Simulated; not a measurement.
Relaxations of different proposals for one formula. C2H10OSi2, drawn as OCC([SiH3])[SiH3]. Multiplicity 1 throughout.

Atoms are numbered as in this geometry, which each start damages in one way:

```xyz
15

O      1.5015    -1.0816     1.4534
C      0.3596    -0.2870     1.2842
C     -0.1770    -0.4374    -0.1420
Si     1.0446     0.2202    -1.4070
Si    -1.7945     0.4905    -0.3369
H      1.8076    -0.9293     2.3851
H      0.6065     0.7797     1.4900
H     -0.4202    -0.6157     2.0079
H     -0.3658    -1.5108    -0.3556
H      1.2983     1.6460    -1.1512
H      0.4891     0.0553    -2.7586
H      2.3071    -0.5268    -1.3077
H     -2.7793    -0.0370     0.6190
H     -1.5760     1.9209    -0.0748
H     -2.3016     0.3133    -1.7057
```
Charge 0, spin multiplicity 1.

Calculation: PBE0/def2-TZVP, restricted as run.

|  | start | first stationary point | final structure | point group | ΔE (kcal/mol) |
|---|---|---|---|---|---|
| A | H9 moved onto Si5 | minimum | same bonds | C1 | 0.0 |
| B | all coordinates scaled by 0.85 | minimum | same bonds | C1 | 0.0 |
| C | positions of O1 and Si5 exchanged | minimum of the loosely bound pieces | complex of C2H8Si2 + H2O (closest contact H···H 2.7 Å), O.[SiH]CC[SiH3] | C1 | 37.9 |
| D | all coordinates scaled by 1.40 | minimum | same bonds | C1 | 0.0 |
| E | all coordinates scaled by 1.20 | minimum | same bonds | C1 | 0.0 |

ΔE is the electronic energy of the final structure above the lowest one found. Bonds are judged by distance (1.2 times the sum of covalent radii, 1.32 for bridging hydrogen, 1.5 where pieces are held stiffly; atoms across a flat four-ring of two O, N, S or halogen bridges, and doubly bridged s-block atoms, are not joined). These are local relaxations, not a global search.
C: Distances between the pieces and their soft modes are only loosely converged.
